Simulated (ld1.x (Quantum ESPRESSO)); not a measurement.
Scattering properties, PAW potential for zinc (Zn)

zinc, PAW, made with ld1.x (Quantum ESPRESSO) 7.5 (PBEsol, scalar-relativistic). Core [Ne], reference 3s2 3p6 3d10 4s1 4p0 (charge +1). Waves: 3s (bound): rcut 1.10, rcutus 1.25 bohr; 4s (bound): rcut 1.10, rcutus 1.25 bohr; 3p (bound): rcut 1.15, rcutus 1.35 bohr; 4p (bound, empty): rcut 1.15, rcutus 1.35 bohr; 3d (bound): rcut 1.00, rcutus 1.35 bohr; 3d channel at 3.75 Ry: rcut 1.00, rcutus 1.35 bohr. Local part: all-electron potential smoothed inside 1.25 bohr (lloc = -2). Core correction: Bessel-smoothed model core inside 0.95 bohr. Augmentation charge: PSQ, inside the norm-conserving radii.

The phase is arctan(r·u′/u) with u = r·R(r), unwrapped; energies in Ry, scanned from -12 to 5 Ry. A pole is an energy at which the radial function vanishes at the test radius. The pseudo phase is shifted by a multiple of π to meet the all-electron one at the reference energy, and phase errors are pseudo minus all-electron; the curves can meet again beyond the range given. Levels narrower than the energy grid can be missing from the lists of poles.

```tsv
channel	radius (bohr)	reference energy (Ry)	poles, all-electron	poles, pseudo	unbroken range about the reference energy with phases within 0.05 rad	phase error 1 Ry above the reference energy (rad)
s	1.50	-1.03	-9.93	-9.93	the whole range	-0.000
p	1.50	-0.57	-6.43	-6.43	the whole range	-0.000
d	1.50	-1.45	-0.62	-0.61	the whole range	+0.001
```

Phases in the d channel:

| E (Ry) | all-electron | pseudo |
| --- | --- | --- |
| -12.00 | 1.375 | 1.377 |
| -11.76 | 1.373 | 1.375 |
| -11.52 | 1.371 | 1.373 |
| -11.28 | 1.369 | 1.370 |
| -11.04 | 1.366 | 1.368 |
| -10.80 | 1.364 | 1.366 |
| -10.56 | 1.361 | 1.363 |
| -10.32 | 1.359 | 1.361 |
| -10.08 | 1.356 | 1.358 |
| -9.84 | 1.353 | 1.355 |
| -9.60 | 1.350 | 1.352 |
| -9.36 | 1.347 | 1.349 |
| -9.12 | 1.344 | 1.346 |
| -8.88 | 1.341 | 1.343 |
| -8.64 | 1.337 | 1.339 |
| -8.40 | 1.333 | 1.336 |
| -8.16 | 1.330 | 1.332 |
| -7.92 | 1.325 | 1.328 |
| -7.68 | 1.321 | 1.323 |
| -7.44 | 1.317 | 1.319 |
| -7.20 | 1.312 | 1.314 |
| -6.96 | 1.306 | 1.309 |
| -6.72 | 1.301 | 1.303 |
| -6.48 | 1.295 | 1.297 |
| -6.24 | 1.288 | 1.291 |
| -6.00 | 1.281 | 1.284 |
| -5.76 | 1.274 | 1.276 |
| -5.52 | 1.265 | 1.268 |
| -5.28 | 1.256 | 1.258 |
| -5.04 | 1.245 | 1.248 |
| -4.80 | 1.234 | 1.236 |
| -4.56 | 1.221 | 1.223 |
| -4.32 | 1.205 | 1.208 |
| -4.08 | 1.188 | 1.190 |
| -3.84 | 1.166 | 1.169 |
| -3.60 | 1.141 | 1.144 |
| -3.36 | 1.108 | 1.111 |
| -3.12 | 1.066 | 1.070 |
| -2.88 | 1.009 | 1.013 |
| -2.64 | 0.927 | 0.930 |
| -2.40 | 0.796 | 0.800 |
| -2.16 | 0.568 | 0.572 |
| -1.92 | 0.138 | 0.141 |
| -1.68 | -0.504 | -0.503 |
| -1.44 | -1.013 | -1.013 |
| -1.20 | -1.289 | -1.288 |
| -0.96 | -1.443 | -1.442 |
| -0.72 | -1.539 | -1.538 |
| -0.48 | -1.606 | -1.605 |
| -0.24 | -1.656 | -1.655 |
| 0.00 | -1.696 | -1.694 |
| 0.24 | -1.730 | -1.728 |
| 0.48 | -1.759 | -1.757 |
| 0.72 | -1.786 | -1.784 |
| 0.96 | -1.811 | -1.810 |
| 1.20 | -1.836 | -1.834 |
| 1.44 | -1.860 | -1.859 |
| 1.68 | -1.885 | -1.884 |
| 1.92 | -1.911 | -1.910 |
| 2.16 | -1.939 | -1.938 |
| 2.40 | -1.968 | -1.967 |
| 2.64 | -2.000 | -2.000 |
| 2.88 | -2.036 | -2.035 |
| 3.12 | -2.076 | -2.076 |
| 3.36 | -2.122 | -2.122 |
| 3.60 | -2.175 | -2.175 |
| 3.84 | -2.236 | -2.236 |
| 4.08 | -2.309 | -2.309 |
| 4.32 | -2.397 | -2.396 |
| 4.56 | -2.502 | -2.500 |
| 4.80 | -2.628 | -2.625 |

Cost: the run behind this took 1.9 s on one thread (processor not recorded).
